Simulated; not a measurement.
Numerical settings for neutral berkelium, [Rn] 5f9 7s2. Calculated with a radial shooting solver on a logarithmic mesh with Libxc functionals: scalar-relativistic Kohn-Sham, PBEsol, spin-polarised, spherical densities, point nucleus; open shells are filled with parallel spins first (spin-orbit coupling, left out, can overturn this in heavy ions). The defaults (mesh step 0.008 in ln r, mesh end at 40 bohr or more with all orbitals vanishing there, Anderson mixing 0.5 over 9 steps, residual threshold near 1e-9 with the energy settled to 1e-9 hartree or 1e-11 of itself, here a cap of 68 iterations) give E = -32069.998 hartree and 5f at -2.026 eV in 16 iterations. Run on one thread of a shared host, so times are rough (Arm Neoverse V1): 0.44 s of CPU time, 0.44 s wall, 16 iterations on 2728 mesh points. Changes against that run (0 stands for a change within the tolerance of the run):

\begin{tabular}{lrrrrr}
setting & iterations & converged & E (mhartree) & e(5f) (meV) & CPU (s) \\ \hline
mesh step in ln r 0.003 & 16 & yes & 0 & 0 & 1.1 \\
mesh step in ln r 0.12 & 4 & no & diverged & - & 0.02 \\
mesh step in ln r 0.02 & 16 & yes & +0.00289 & 0 & 0.19 \\
mesh end (bohr) 3 & 14 & level above zero & +3.84e+03 & +2.07e+04 & 0.33 \\
mesh end (bohr) 5 & 15 & level above zero & +272 & +3.72e+03 & 0.36 \\
residual threshold 1e-05 & 11 & yes & 0 & +0.32 & 0.35 \\
residual threshold 1e-13 & 28 & yes & 0 & 0 & 0.57 \\
mixing 1.5 & 26 & yes & 0 & 0 & 0.74 \\
linear mixing, mixing 0.8 & 68 & no & +4.3e+04 & +212 & 3.5 \\
linear mixing, mixing 0.05 & 68 & no & -74.1 & -128 & 1.8 \\
mixing history 2 & 27 & yes & 0 & 0 & 0.66 \\
iteration cap 3 & 3 & no & -449 & -2.8e+03 & 0.12 \\
\end{tabular}

Settled on a wrong energy, with an occupied level pushed above zero by the early mesh end: mesh end (bohr) 3 (+3.84 hartree); mesh end (bohr) 5 (+0.272 hartree). Apart from these: no run marked as converged misses the energy by more than 1 mhartree. A mesh that ends early acts as a hard wall.
